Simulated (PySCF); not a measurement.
Isomers of C6H11NSi2.

All values: B3LYP/def2-SVPD (PySCF) at PBE0-D3(BJ)/def2-SVP geometries, gas phase, one conformer each. Core orbitals are frozen in the response; Δα² is half the sum of the squared differences of the principal polarisabilities.

Question: Rank by HOMO energy, lowest first.
A. `[N:1]#[C:2][Si@@H:3](/[CH:4]=[CH:5]/[SiH3:6])[CH:7]1[CH2:8][CH2:9]1` with C2–Si3–C4–C5 2°, C2–Si3–C7–C8 151°
B. `[NH2:1][SiH2:2][SiH2:3][c:4]1[cH:5][cH:6][cH:7][cH:8][cH:9]1` with H–N1–Si2–Si3 172° and -50°, N1–Si2–Si3–C4 39°, Si2–Si3–C4–C5 -79°
C. `[SiH3:1][NH:2][SiH2:3][c:4]1[cH:5][cH:6][cH:7][cH:8][cH:9]1` with Si1–N2–Si3–C4 -134°, N2–Si3–C4–C5 -151°
D. `[SiH3:1][N:2]([SiH3:3])[C@@:4]12[C@@H:5]3[C@H:6]4[C@@H:7]3[C@@H:8]1[C@@H:9]24` with Si1–N2–C4–C5 88°
E. `[N:1]#[C:2]/[CH:3]=[CH:4]\[CH2:5][SiH2:6]/[CH:7]=[CH:8]/[SiH3:9]` with C3–C4–C5–Si6 -101°, C4–C5–Si6–C7 59°, C5–Si6–C7–C8 52°
F. `[CH3:1][C:2]#[C:3][C:4]#[C:5][CH2:6][N:7]([SiH3:8])[SiH3:9]` with C5–C6–N7–Si8 -85°

Answer: A (-7.99 eV), E (-7.43 eV), C (-7.09 eV), B (-6.82 eV), F (-6.68 eV), D (-6.44 eV).

Question: Rank by dipole moment, highest first.
A. `[CH3:1][C:2]#[C:3][C:4]#[C:5][CH2:6][N:7]([SiH3:8])[SiH3:9]` with C5–C6–N7–Si8 -85°
B. `[N:1]#[C:2]/[CH:3]=[CH:4]/[CH2:5][SiH2:6]/[CH:7]=[CH:8]/[SiH3:9]` with C3–C4–C5–Si6 -95°, C4–C5–Si6–C7 66°, C5–Si6–C7–C8 -85°
C. `[N:1]#[C:2]/[CH:3]=[CH:4]\[CH2:5][SiH2:6]/[CH:7]=[CH:8]/[SiH3:9]` with C3–C4–C5–Si6 -101°, C4–C5–Si6–C7 59°, C5–Si6–C7–C8 52°
D. `[SiH3:1][N:2]([SiH3:3])[C@@:4]12[C@@H:5]3[C@H:6]4[C@@H:7]3[C@@H:8]1[C@@H:9]24` with Si1–N2–C4–C5 88°
E. `[N:1]#[C:2][Si@@H:3](/[CH:4]=[CH:5]/[SiH3:6])[CH:7]1[CH2:8][CH2:9]1` with C2–Si3–C4–C5 2°, C2–Si3–C7–C8 151°
F. `[SiH3:1][NH:2][SiH2:3][c:4]1[cH:5][cH:6][cH:7][cH:8][cH:9]1` with Si1–N2–Si3–C4 -134°, N2–Si3–C4–C5 -151°

Answer: B (4.82 D), E (4.03 D), C (3.83 D), F (1.35 D), A (1.19 D), D (0.74 D).

Question: Rank by vertical ionisation energy (ΔSCF), highest first.
A. `[N:1]#[C:2]/[CH:3]=[CH:4]\[CH2:5][SiH2:6]/[CH:7]=[CH:8]/[SiH3:9]` with C3–C4–C5–Si6 -101°, C4–C5–Si6–C7 59°, C5–Si6–C7–C8 52°
B. `[NH2:1][Si@@H:2]([SiH3:3])[c:4]1[cH:5][cH:6][cH:7][cH:8][cH:9]1` with H–N1–Si2–Si3 43° and -177°, N1–Si2–C4–C5 -31°
C. `[SiH3:1][NH:2][SiH2:3][c:4]1[cH:5][cH:6][cH:7][cH:8][cH:9]1` with Si1–N2–Si3–C4 -134°, N2–Si3–C4–C5 -151°
D. `[N:1]#[C:2][Si@@H:3](/[CH:4]=[CH:5]/[SiH3:6])[CH:7]1[CH2:8][CH2:9]1` with C2–Si3–C4–C5 2°, C2–Si3–C7–C8 151°
E. `[CH3:1][C:2]#[C:3][C:4]#[C:5][CH2:6][N:7]([SiH3:8])[SiH3:9]` with C5–C6–N7–Si8 -85°

Answer: D (9.74 eV), A (9.21 eV), C (8.77 eV), B (8.54 eV), E (8.40 eV).

All values together:

| SMILES | μ (D) | HOMO (eV) | LUMO (eV) | α (Å³) | Δα (Å³) | ΔSCF removal energy (eV) |
| --- | --- | --- | --- | --- | --- | --- |
| [SiH3]N([SiH3])[C@@]12[C@@H]3[C@H]4[C@@H]3[C@@H]1[C@H]42 | 0.74 | -6.44 | 0.04 | 17.62 | 3.68 | – |
| N[Si@@H]([SiH3])c1ccccc1 | 1.30 | -6.85 | -0.95 | 20.32 | 8.28 | 8.54 |
| N#C[Si@@H](/C=C/[SiH3])C1CC1 | 4.03 | -7.99 | -1.51 | 19.29 | 8.71 | 9.74 |
| N#C/C=C/C[SiH2]/C=C/[SiH3] | 4.82 | -7.40 | -1.71 | 20.16 | 8.98 | 9.26 |
| CC#CC#CCN([SiH3])[SiH3] | 1.19 | -6.68 | -0.81 | 21.75 | 16.00 | 8.40 |
| N[SiH2][SiH2]c1ccccc1 | 1.69 | -6.82 | -0.97 | 20.15 | 7.97 | 8.51 |
| N#C/C=C\C[SiH2]/C=C/[SiH3] | 3.83 | -7.43 | -1.72 | 19.60 | 7.79 | 9.21 |
| [SiH3]N[SiH2]c1ccccc1 | 1.35 | -7.09 | -0.95 | 19.48 | 10.33 | 8.77 |

Conformers: `[SiH3:1][N:2]([SiH3:3])[C@@:4]12[C@@H:5]3[C@H:6]4[C@@H:7]3[C@@H:8]1[C@@H:9]24` with Si1–N2–C4–C5 88°; `[NH2:1][Si@@H:2]([SiH3:3])[c:4]1[cH:5][cH:6][cH:7][cH:8][cH:9]1` with H–N1–Si2–Si3 43° and -177°, N1–Si2–C4–C5 -31°; `[N:1]#[C:2][Si@@H:3](/[CH:4]=[CH:5]/[SiH3:6])[CH:7]1[CH2:8][CH2:9]1` with C2–Si3–C4–C5 2°, C2–Si3–C7–C8 151°; `[N:1]#[C:2]/[CH:3]=[CH:4]/[CH2:5][SiH2:6]/[CH:7]=[CH:8]/[SiH3:9]` with C3–C4–C5–Si6 -95°, C4–C5–Si6–C7 66°, C5–Si6–C7–C8 -85°; `[CH3:1][C:2]#[C:3][C:4]#[C:5][CH2:6][N:7]([SiH3:8])[SiH3:9]` with C5–C6–N7–Si8 -85°; `[NH2:1][SiH2:2][SiH2:3][c:4]1[cH:5][cH:6][cH:7][cH:8][cH:9]1` with H–N1–Si2–Si3 172° and -50°, N1–Si2–Si3–C4 39°, Si2–Si3–C4–C5 -79°; `[N:1]#[C:2]/[CH:3]=[CH:4]\[CH2:5][SiH2:6]/[CH:7]=[CH:8]/[SiH3:9]` with C3–C4–C5–Si6 -101°, C4–C5–Si6–C7 59°, C5–Si6–C7–C8 52°; `[SiH3:1][NH:2][SiH2:3][c:4]1[cH:5][cH:6][cH:7][cH:8][cH:9]1` with Si1–N2–Si3–C4 -134°, N2–Si3–C4–C5 -151°.

A dash marks a removal energy that wasn't run or isn't settled.

Question: By how much does the ΔSCF value exceed −ε(HOMO) over the species that have both?

Answer: By 1.68 to 1.86 eV, 1.74 eV on average, over 7 species.

Run times: 8 timed runs behind this (TDDFT B3LYP/def2-SVPD; inputs of 20 atoms) needed 3.1 to 8.8 min of wall time each (median 7.5 min), on one thread of AMD EPYC 9B45 or Arm Neoverse V1. The hosts were shared, so the times are rough.
